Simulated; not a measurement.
Q: Ra+, configuration [Rn] 7s1. Method: scalar-relativistic Kohn-Sham, PBE, spin-polarised, spherical densities, finite nucleus; open shells are filled with parallel spins first (spin-orbit coupling, left out, can overturn this in heavy ions); Fermi nuclear charge, rms radius 5.7211 fm; computed with a radial shooting solver on a logarithmic mesh with Libxc functionals. Some entries of the table are withheld. Estimate them.

orbital,occ.,eigenvalue (Ry),<1/r> (bohr^-1),<r^2> (bohr^2)
1s up,1,-7653.108,113.5,0.0002963
1s down,1,-7653.107,113.5,0.0002963
2s up,1,-1406.986,26.72,0.004453
2s down,1,-1406.986,26.72,0.004453
2p up,3,-1186.242,22.83,0.003896
2p down,3,-1186.242,22.83,0.003896
3s up,1,-349.3464,9.882,0.02853
3s down,1,-349.3462,9.882,0.02853
3p up,3,-287.2949,8.773,0.03012
3p down,3,-287.2947,8.773,0.03012
3d up,5,-229.5816,8.180,0.02502
3d down,5,-229.5813,8.181,0.02502
4s up,1,-86.02162,4.293,0.1334
4s down,1,-86.02122,4.293,0.1334
4p up,3,-65.70724,3.815,0.1543
4p down,3,-65.70679,3.815,0.1543
4d up,5,-43.95807,3.443,0.1700
4d down,5,-43.95756,3.443,0.1700
4f up,7,-20.45191,3.087,0.1772
4f down,7,-20.45138,3.087,0.1772
5s up,1,-18.21864,1.891,0.5986
5s down,1,-18.21776,1.891,0.5986
5p up,3,-12.15320,1.633,0.7652
5p down,3,-12.15203,1.634,0.7651
5d up,5,-5.50696,1.322,1.129
5d down,5,-5.50491,1.322,1.129
6s up,1,-2.98459,0.7788,3.137
6s down,1,-2.97962,0.7797,3.125
6p up,3,(1),0.6133,4.920
6p down,3,(2),0.6169,4.852
7s up,1,-0.58636,0.2924,(3)
7s down,0,-0.53118,0.2997,(4)

A: 
(1) 6p up eigenvalue (Ry): -1.63581
(2) 6p down eigenvalue (Ry): -1.62432
(3) 7s up <r^2> (bohr^2): 20.46
(4) 7s down <r^2> (bohr^2): 19.47

Timing: the calculation behind this took 0.39 s (wall time) on one thread (processor not recorded).
